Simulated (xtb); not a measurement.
CH₃Se, charge -1, singlet, geometry from GFN2-xTB (a state made from the parent by changing its charge); GFN1-xTB in xtb.

The xtb input:
```
$ xtb mol.xyz --gfn 1 --chrg -1 --acc 1000 --json

# file mol.xyz
5

C     -1.51229623     0.01795864    -0.02121827
Se     0.43130455    -0.00512178     0.00605142
H     -1.85964116    -0.61033963    -0.83832476
H     -1.84943331     1.04165976    -0.16765882
H     -1.88150295    -0.36493157     0.92754498
```

What the program printed (banner, timings and long lists left out):

```
   ID    Z sym.   atoms
    1    6 C      1
    2   34 Se     2
    3    1 H      3-5

           -------------------------------------------------
          |                Calculation Setup                |
           -------------------------------------------------

           -------------------------------------------------
          |                 G F N 1 - x T B                 |
           -------------------------------------------------

          ...................................................
          :                      SETUP                      :
          :.................................................:
          :  # basis functions                  20          :
          :  # atomic orbitals                  19          :
          :  # shells                           11          :
          :  # electrons                        14          :
          :  # halogen bonds                     0          :
          :  max. iterations                   250          :
          :  Hamiltonian                  GFN1-xTB          :
          :  restarted?                      false          :
          :  GBSA solvation                  false          :
          :  PC potential                    false          :
          :  electronic temp.          300.0000000     K    :
          :  accuracy                 1000.0000000          :
          :  -> integral cutoff          0.2000000E+02      :
          :  -> integral neglect         0.1000000E-04      :
          :  -> SCF convergence          0.1000000E-02 Eh   :
          :  -> wf. convergence          0.2000000E-01 e    :
          :  Broyden damping             0.4000000          :
          :  net charge                         -1          :
          :  unpaired electrons                  0          :
          ...................................................

 iter      E             dE          RMSdq      gap      omega  full diag
   1     -7.2658977 -0.726590E+01  0.687E+00    3.51       0.0  T
   2     -7.2685199 -0.262222E-02  0.415E+00    3.71       1.0  T
   3     -7.2688926 -0.372738E-03  0.541E-01    3.90       1.0  T
   4     -7.2689752 -0.825285E-04  0.443E-01    3.91       1.0  T
   5     -7.2692184 -0.243206E-03  0.118E-01    3.89       1.0  T
   6     -7.2692402 -0.218238E-04  0.521E-03    3.87       8.6  T

   *** convergence criteria satisfied after 6 iterations ***

         :::::::::::::::::::::::::::::::::::::::::::::::::::::
[...]
         :: total energy              -7.214698532282 Eh    ::
[...]
         9                          0.1639004               4.4600
        10                          0.1735807               4.7234
        11                          0.1735807               4.7234
        12                          0.3138514               8.5403
        13                          0.3138514               8.5403
        14                          0.3300077               8.9800
        15                          0.3300077               8.9800
        16                          0.5462824              14.8651
        17                          0.5517684              15.0144
        18                          0.5517684              15.0144
        19                          0.7026466              19.1200
      -------------------------------------------------------------
                  HL-Gap            0.1422056 Eh            3.8696 eV
             Fermi-level            0.0258074 Eh            0.7023 eV

  Mulliken/CM5 charges         n(s)   n(p)   n(d)
     1C    -0.09755 -0.24624   1.005  3.093  0.000
     2Se   -0.69190 -0.69842   1.957  4.781 -0.046
     3H    -0.07019 -0.01845   1.070  0.000  0.000
     4H    -0.07019 -0.01845   1.070  0.000  0.000
     5H    -0.07019 -0.01845   1.070  0.000  0.000

Wiberg/Mayer (AO) data.
largest (>0.10) Wiberg bond orders for each atom

 ---------------------------------------------------------------------------
     #   Z sym  total        # sym  WBO       # sym  WBO       # sym  WBO
 ---------------------------------------------------------------------------
     1   6 C    3.952 --     5 H    1.006     4 H    1.006     3 H    1.006
                             2 Se   0.935
     2  34 Se   1.010 --     1 C    0.935
     3   1 H    1.041 --     1 C    1.006
     4   1 H    1.041 --     1 C    1.006
     5   1 H    1.041 --     1 C    1.006
 ---------------------------------------------------------------------------

Topologies differ in total number of bonds
Writing topology from bond orders to xtbtopo.mol

 dipole moment from electron density (au)
     X       Y       Z
  -0.1073   0.0013  -0.0015  total (Debye):    0.273

           -------------------------------------------------
          | TOTAL ENERGY               -7.214698532282 Eh   |
          | GRADIENT NORM               0.020329459752 Eh/α |
          | HOMO-LUMO GAP               3.869610191156 eV   |
           -------------------------------------------------

normal termination of xtb
```
